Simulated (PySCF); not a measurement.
Al(NMe3)F3, C₃H₉AlF₃N.
Structure used (PBE0-D3(BJ)/def2-SVP), in Å, numbered top down from 1:
```
atom  x, y, z in Å
Al1    0.1610    0.2331   -1.8071
N2    -0.0140   -0.0201    0.1597
C3     0.6330    1.1257    0.8163
C4    -1.4505   -0.0710    0.4727
C5     0.6524   -1.2839    0.5104
H6     0.5598    1.0419    1.9136
H7     0.1459    2.0499    0.4778
H8     1.6889    1.1575    0.5155
H9    -1.9204    0.8628    0.1356
H10   -1.9042   -0.9073   -0.0755
H11   -1.6120   -0.2009    1.5559
H12    0.1744   -2.1017   -0.0452
H13    1.7063   -1.2257    0.2078
H14    0.5824   -1.4763    1.5940
F15    1.8235    0.2546   -1.9880
F16   -0.6288    1.6932   -2.0166
F17   -0.6261   -1.1324   -2.3667
```

The calculation used PBE0-D3(BJ)/def2-SVP geometry optimisation, gas phase in PySCF 2.14.0.

Which atoms are bound to Al1, and at what distances?

4 atoms: F17 1.673 Å, F15 1.673 Å, F16 1.673 Å, N2 1.991 Å. The nearest atom not counted as bound is C4, at 2.81 Å (others tie with it).

List the angles at Al1.

```tsv
angle	degrees	distance of the outer atoms (Å)
F16–Al1–F17	116.6	2.85
F15–Al1–F16	116.4	2.84
F15–Al1–F17	116.2	2.84
N2–Al1–F15	101.3	2.84
N2–Al1–F16	101.1	2.84
N2–Al1–F17	100.7	2.83
```

What is the shape at Al1?

Distorted tetrahedral: angles from 100.7° to 116.6°; τ4 = (360° − α − β)/141° = 0.90 with α and β the two widest (0 for a square, 1 for a tetrahedron).

What are the other bond lengths?

N2–C3, N2–C4, N2–C5 1.471 Å; C3–H6 and 8 like bonds 1.100 Å.

Give some angles away from the centre.

Al1–N2–C3 107.7°, C3–N2–C4 111.2°.

What are the rotational constants (commonest isotopes, rigid rotor)?

A = 1963, B = 1384, C = 1382 MHz: a prolate symmetric top.

Point group: C3v (tolerance 0.08 Å). Charge 0, singlet. No PBE0-D3(BJ)/def2-SVP frequencies stand behind this structure, so it isn't proved a minimum.

The PBE0-D3(BJ)/def2-SVP geometry optimisation behind this (17 atoms in its input) took 4.8 min (wall time) on one thread of Intel Xeon at 2.7 GHz, with a peak memory of 0.67 GiB. The host was shared, so the time is rough.
